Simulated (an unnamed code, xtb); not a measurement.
One start relaxed at several levels (xtb for GFN2-xTB, else the unnamed code in def2-SVP; the unnamed code runs restricted): Si(Me)2(OMe)2 (intended: SMILES CO[Si](C)(C)OC), reference geometry (rough xTB geometry).

```xyz
19

C      1.6249    -1.2463     1.3907
O      1.1598    -0.1603     0.6457
Si    -0.3343     0.1047     0.0242
C     -1.6848     0.1967     1.3517
C     -0.7350    -1.2262    -1.2867
O     -0.2904     1.6076    -0.5896
C      0.6497     2.1762    -1.4560
H      2.6828    -1.0805     1.5931
H      1.5060    -2.1827     0.8389
H      1.0846    -1.3277     2.3367
H     -1.8014    -0.7591     1.8525
H     -2.6464     0.4640     0.9289
H     -1.4397     0.9381     2.1050
H      0.0393    -1.2744    -2.0493
H     -1.6747    -1.0182    -1.7893
H     -0.8179    -2.2163    -0.8468
H      0.3053     3.1811    -1.7041
H      1.6273     2.2334    -0.9722
H      0.7448     1.5899    -2.3733
```
Charge 0, spin multiplicity 1.

PBE started from a stationary point reached with GFN2-xTB; PBE0 started from a stationary point reached with GFN2-xTB. Bonds are judged by distance (1.2 times the sum of covalent radii, 1.32 for bridging hydrogen, 1.5 where pieces are held stiffly; atoms across a flat four-ring of two O, N, S or halogen bridges, and doubly bridged s-block atoms, are not joined).

```json
[
 {"level": "GFN2-xTB", "first stationary point": "minimum", "lowering from it (kcal/mol)": "0.0", "final structure": "same bonds", "point group": "C1", "C–O bonds (Å)": "1.398 to 1.400", "C–Si bonds (Å)": "1.896 to 1.911", "O–Si bonds (Å)": "1.623 to 1.640", "lowest mode (cm⁻¹)": "55", "rough cost (core-s, shared machine)": "-"},
 {"level": "PBE", "first stationary point": "minimum", "lowering from it (kcal/mol)": "0.0", "final structure": "same bonds", "point group": "C1", "C–O bonds (Å)": "1.407 to 1.413", "C–Si bonds (Å)": "1.874 to 1.885", "O–Si bonds (Å)": "1.676 to 1.689", "lowest mode (cm⁻¹)": "42", "rough cost (core-s, shared machine)": "700 (from a pre-relaxed start)"},
 {"level": "PBE0", "first stationary point": "minimum", "lowering from it (kcal/mol)": "0.0", "final structure": "same bonds", "point group": "C1", "C–O bonds (Å)": "1.394 to 1.399", "C–Si bonds (Å)": "1.862 to 1.873", "O–Si bonds (Å)": "1.659 to 1.671", "lowest mode (cm⁻¹)": "42", "rough cost (core-s, shared machine)": "2000 (from a pre-relaxed start)"}
]
```
